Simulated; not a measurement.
Species: Ar XII. Configuration: [He] 2s1 2p4 (not the ground configuration).

All-electron calculation, scalar-relativistic Kohn-Sham, PBE, spin-polarised, spherical densities, finite nucleus; open shells are filled with parallel spins first; Fermi nuclear charge, rms radius 3.4274 fm. Program: a radial shooting solver on a logarithmic mesh with Libxc functionals.

Energy parts (Ry):
| part | energy |
|---|---|
| total | -905.82924 |
| kinetic | 911.69612 |
| electron-nucleus | -1957.06917 |
| Hartree | 181.37233 |
| exchange-correlation | -41.82852 |

Orbitals (lengths in bohr, moments of r in powers of bohr; <r^-3> diverges for s and p1/2; r(max) is where P^2 peaks):
\begin{tabular}{lrrrrrr}
orbital & occ. & eigenvalue (Ry) & r(max) & <r^4> & <r^-3> & <r^2> \\ \hline
1s up & 1 & -259.9454 & 0.05599 & 0.0002483 & - & 0.009829 \\
1s down & 1 & -259.3078 & 0.05598 & 0.0002463 & - & 0.009797 \\
2s up & 1 & -47.00281 & 0.3236 & 0.05065 & - & 0.1726 \\
2s down & 0 & -45.57154 & 0.3252 & 0.05325 & - & 0.1764 \\
2p up & 3 & -42.92386 & 0.2631 & 0.03798 & 154.2 & 0.1392 \\
2p down & 1 & -41.44220 & 0.2636 & 0.04023 & 153.0 & 0.1425 \\
\end{tabular}

The highest occupied level is 2p down at -563.85 eV. The configuration is held as typed, so some empty levels lie below it. The electron density at the nucleus is 4204 e/bohr^3 (large components only). Summed over all electrons, <r^2> = 0.7523 bohr^2, which gives a Langevin (diamagnetic) susceptibility term of -0.596 x 10^-6 cm^3/mol. The density falls to 0.001 e/bohr^3 at r = 1.16 bohr.

Cost: the run behind this took 0.12 s of wall time on one thread (processor not recorded).
